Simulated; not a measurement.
Md+, 100 electrons, occupied as [Rn] 5f13 7s1. Calculated with a radial shooting solver on a logarithmic mesh with Libxc functionals: Dirac Kohn-Sham, PBEsol, spin-unpolarised, spherical densities, finite nucleus; open shells are shared between the two j in proportion to 2j + 1; Fermi nuclear charge, rms radius 5.89 fm (estimated from 0.836 A^(1/3) + 0.57 fm).

Normalised radial functions P(r) = r R(r) (large component), r in bohr:

r	5d5/2	5f7/2
0.001096	0.0000	0.0000
0.001286	0.0000	0.0000
0.001509	0.0001	0.0000
0.001771	0.0001	0.0000
0.002078	0.0002	0.0000
0.002439	0.0003	0.0000
0.002862	0.0005	0.0000
0.003332	0.0007	0.0000
0.00391	0.0012	0.0000
0.004588	0.0018	0.0000
0.005384	0.0028	0.0000
0.006319	0.0043	0.0000
0.007415	0.0066	0.0001
0.008701	0.0101	0.0001
0.01021	0.0154	0.0002
0.01189	0.0226	0.0004
0.01395	0.0337	0.0007
0.01637	0.0495	0.0012
0.01921	0.0719	0.0022
0.02254	0.1026	0.0038
0.02646	0.1437	0.0065
0.03105	0.1967	0.0110
0.03643	0.2621	0.0183
0.04241	0.3340	0.0291
0.04977	0.4147	0.0465
0.05841	0.4905	0.0724
0.06854	0.5449	0.1096
0.08044	0.5563	0.1605
0.09439	0.5012	0.2262
0.1108	0.3612	0.3051
0.13	0.1330	0.3911
0.1513	-0.1451	0.4681
0.1776	-0.4510	0.5269
0.2084	-0.6920	0.5409
0.2446	-0.7815	0.4881
0.287	-0.6572	0.3542
0.3368	-0.3127	0.1398
0.3952	0.1869	-0.1356
0.4638	0.7179	-0.4344
0.54	1.1232	-0.6956
0.6336	1.3444	-0.9026
0.7436	1.3270	-1.0116
0.8726	1.1224	-1.0193
1.024	0.8267	-0.9448
1.202	0.5334	-0.8179
1.41	0.3011	-0.6686
1.655	0.1476	-0.5202
1.927	0.0651	-0.3931
2.261	0.0233	-0.2806
2.653	0.0069	-0.1917
3.113	0.0016	-0.1250
3.654	0.0003	-0.0772
4.288	0.0000	-0.0446
5.032	0.0000	-0.0236
5.905	0.0000	-0.0113
6.874	0.0000	-0.0050
8.067	0.0000	-0.0018
9.466	0.0000	-0.0006
11.11	0.0000	-0.0001

5d5/2: eigenvalue -141.56 eV, 2 radial nodes at r = 0.140, 0.374 bohr, <r> = 0.742 bohr, 90 % of the charge inside 1.08 bohr. 5f7/2: eigenvalue -11.258 eV, 1 radial node at r = 0.366 bohr, <r> = 1.11 bohr, 90 % of the charge inside 1.81 bohr.

Timing: the run behind this took 0.29 s on one thread (processor not recorded).
